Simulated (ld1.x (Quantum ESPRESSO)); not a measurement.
# Cutoff test, nobelium (No), ultrasoft

| Item | Value |
| --- | --- |
| Element | nobelium |
| Generator | ld1.x (Quantum ESPRESSO) 7.5 |
| Type | ultrasoft |
| Functional | PBE |
| Relativity | scalar-relativistic |
| Frozen core | [Rn] |
| Valence charge | 16 |
| Reference configuration | 5f14 6d0 7s1.5 7p0 (charge +0.5) |
| Partial waves | 7s (bound): rcut 2.55, rcutus 3.40 bohr; 7s channel at 0.55 Ry: rcut 2.55, rcutus 3.40 bohr; 7p (bound, empty): rcut 3.50, rcutus 4.30 bohr; 7p channel at 0.25 Ry: rcut 3.50, rcutus 4.30 bohr; 6d (bound, empty): rcut 2.75, rcutus 3.70 bohr; 6d channel at 0.75 Ry: rcut 2.75, rcutus 3.70 bohr; 5f (bound): rcut 0.90, rcutus 0.95 bohr; 5f channel at -0.3 Ry: rcut 0.90, rcutus 0.95 bohr |
| Local potential | all-electron potential smoothed inside 2.35 bohr (lloc = -2) |
| Core correction | none |
| Augmentation charge | PSQ, inside the norm-conserving radii |

The pseudo-atom Hamiltonian at the reference potential is diagonalised in spherical Bessel functions j_l(qr) that vanish at 20 bohr, with q² up to the cutoff. All-electron valence levels (Ry): 7s -0.5038, 7p -0.2093, 6d -0.2145, 5f -0.6712.

Q: How do the lowest levels (Ry) of each channel move with the cutoff, and are there ghosts?

A:

```
cutoff (Ry)     s #1     p #1     p #2     d #1     f #1  Σ f·Δε (mRy)
          8  -0.5038  -0.2093  -0.0290  -0.2145   0.0222        9711.0
         15  -0.5038  -0.2093  -0.0290  -0.2145   0.0222        9710.3
         25  -0.5038  -0.2093  -0.0290  -0.2145   0.0221        9709.8
         35  -0.5038  -0.2093  -0.0290  -0.2145   0.0221        9709.4
         50  -0.5038  -0.2093  -0.0290  -0.2145   0.0220        9708.4
         70  -0.5038  -0.2093  -0.0290  -0.2145   0.0214        9699.1
        100  -0.5038  -0.2093  -0.0290  -0.2145  -0.5033        2354.1
        140  -0.5038  -0.2093  -0.0290  -0.2145  -0.6641         103.0
        180  -0.5038  -0.2093  -0.0290  -0.2145  -0.6691          32.3
        260  -0.5038  -0.2093  -0.0290  -0.2145  -0.6712           3.2
        400  -0.5038  -0.2093  -0.0290  -0.2145  -0.6714           0.0
```

Result: no extra level below or beside the all-electron valence levels (s, p, d, f tested); 10 mRy is reached at 230 Ry and 1 mRy at over 300 Ry.

Its largest configuration-test error is -3196 meV.

Timing: the calculation behind this took 3.7 s on one thread (processor not recorded).
